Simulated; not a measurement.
CH4BrFSn, SMILES `F[CH2][SnH2][Br]`. The species carries charge 0 and has multiplicity 1. Sn: def2 effective core potential.

```xyz
8

F    -1.568    1.348   -0.202
C    -0.265    1.137    0.198
Sn    0.220   -0.970    0.078
Br    0.957   -1.381   -2.260
H    -0.151    1.494    1.226
H     0.403    1.701   -0.457
H     1.545   -1.377    1.071
H    -1.141   -1.954    0.347
```

(1) What are the harmonic wavenumbers in cm⁻¹ at PBE0-D4/def2-TZVP (finite differences of forces, unscaled)? (Best estimate.)

(2) Is this a minimum?

(3) Give the ideal-gas thermochemistry at 298.15 K and 1 bar (rigid rotor, harmonic oscillator; point group C1, symmetry number 1).

(4) And at 400, 500, 600, 800 and 1000 K?

Results:

(1) The calculation gave: 22, 106, 197, 256, 373, 494, 571, 585, 690, 754, 1072, 1251, 1278, 1466, 1948, 1970, 3056, 3125.

(2) Yes, all 18 modes are real.

(3) Zero-point energy 114.9 kJ/mol; H(298) − E = 134.9 kJ/mol; entropy 369.1 J/(mol·K), of which translation 176.9, rotation 120.9, vibration 71.3; G(298) − E = 24.9 kJ/mol. Modes under 100 cm⁻¹ are hindered rotations or soft bends, so the harmonic entropy is rough.

(4) 
```
T (K)  H − E (kJ/mol)  S (J/mol/K)  G − E (kJ/mol)
  400           145.3        399.1           -14.3
  500           156.8        424.6           -55.5
  600           169.3        447.3           -99.1
  800           196.4        486.3          -192.6
 1000           225.9        519.0          -293.2
```

Wall-clock times of runs on this molecule (8 atoms): PBE0-D4/def2-TZVP relaxation, 25 s; PBE0-D4/def2-TZVP vibrational analysis, 2.2 min. They ran on 4 threads (processor not recorded). The program was a development build.
